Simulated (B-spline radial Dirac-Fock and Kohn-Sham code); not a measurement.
## Elastic and transport cross sections of seaborgium for electrons

The computed values come from an atomic code on a B-spline grid: relativistic (Dirac) partial waves in the static field of the Dirac-Fock atom with Furness-McCarthy exchange, without polarisation or absorption potentials. σ_tr1 and σ_tr2 weight the cross section with 1 − P₁ and 1 − P₂ of cos θ; "backward" is the share scattered beyond 90°.

| energy (eV) | σ (a₀²) | σ_tr1 (a₀²) | σ_tr2 (a₀²) | σ/σ_tr1 | backward (%) |
| --- | --- | --- | --- | --- | --- |
| 5830 | 5.28 | 0.468 | 0.584 | 11.3 | 3.3 |
| 6410 | 5.04 | 0.414 | 0.532 | 12.2 | 3.0 |
| 7740 | 4.58 | 0.324 | 0.438 | 14.1 | 2.4 |
| 10000 | 4.01 | 0.230 | 0.332 | 17.4 | 1.8 |
| 12000 | 3.64 | 0.180 | 0.270 | 20.3 | 1.4 |
| 13000 | 3.49 | 0.161 | 0.246 | 21.7 | 1.3 |
| 13800 | 3.38 | 0.148 | 0.229 | 22.8 | 1.2 |
| 17800 | 2.94 | 0.104 | 0.168 | 28.3 | 0.96 |
| 20000 | 2.76 | 0.0880 | 0.146 | 31.3 | 0.86 |
| 20100 | 2.75 | 0.0874 | 0.145 | 31.5 | 0.85 |
| 20400 | 2.73 | 0.0855 | 0.142 | 31.9 | 0.84 |
| 22000 | ? | ? | ? | ? | ? |
| 27400 | 2.31 | 0.0561 | 0.0975 | 41.1 | 0.63 |
| 30000 | 2.19 | 0.0493 | 0.0867 | 44.5 | 0.58 |
| 47900 | 1.68 | 0.0250 | 0.0466 | 67.0 | 0.37 |
| 50000 | 1.64 | 0.0235 | 0.0440 | 69.6 | 0.35 |

Q: Fill in the row for 22 keV.

A: σ = 2.61 a₀², σ_tr1 = 0.0768 a₀², σ_tr2 = 0.129 a₀², σ/σ_tr1 = 34.0, backward 0.78 %. The ratio σ/σ_tr1 is roughly the number of elastic collisions that randomise the direction.
